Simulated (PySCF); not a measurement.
# Molecular orbitals of BAt

PBE0 at R = 2.250 Å; basis B cc-pVDZ, At cc-pVDZ-PP with ECP60; scalar-relativistic core potentials; PySCF 2.14. State: ³Π (triplet), unpaired electrons σ ↑, π ↑, a second solution, started from another occupation. Only the outer orbitals are listed, counted within each symmetry, core potentials removing the inner ones.

```
spin  orbital  occ.  ε (eV)  on B (%)          main shells (%)
   α       5σ     1  -21.74         5                  94 At s
   α       6σ     1  -12.81        69          69 B s, 27 At p
   α       7σ     1   -8.39        59  40 At p, 38 B p, 21 B s
   α       3π     1   -8.26        21          79 At p, 20 B p
   α       3π     1   -8.09        11          89 At p, 10 B p
   α       4π     1   -5.17        78          78 B p, 20 At p
   α       4π     0   -2.69        88          88 B p, 10 At p
   α       8σ     0   -0.06        61          57 B p, 36 At p
   α       9σ     0    6.45        82          79 B p, 21 At d
   β       5σ     1  -21.46         5                  95 At s
   β       6σ     1  -11.18        49          47 At p, 41 B s
   β       3π     1   -7.99         7                  93 At p
   β       3π     1   -7.72         5                  95 At p
   β       7σ     0   -3.79        73  58 B s, 26 At p, 14 B p
   β       4π     0   -1.36        90                   90 B p
   β       4π     0   -0.35        92                   92 B p
```

Which are the highest filled and the lowest empty level, where do they sit, and how wide is the gap?

Highest filled α 4π at -5.17 eV (in %: 78 B p, 20 At p); lowest empty β 7σ at -3.79 eV (in %: 58 B s, 26 At p, 14 B p); the gap at PBE0 is 1.38 eV.

```json
{
 "bond order (Mayer)": "1.34",
 "⟨S²⟩": "2.007",
 "charge on B (Mulliken, basis-dependent)": "-0.09",
 "charge on B (Löwdin, basis-dependent)": "-0.22",
 "dipole moment (positive dipole means B(−)At(+))": "0.69 D"
}
```

These are scalar-relativistic numbers at best; spin–orbit coupling would shift them, the dissociation energy most.
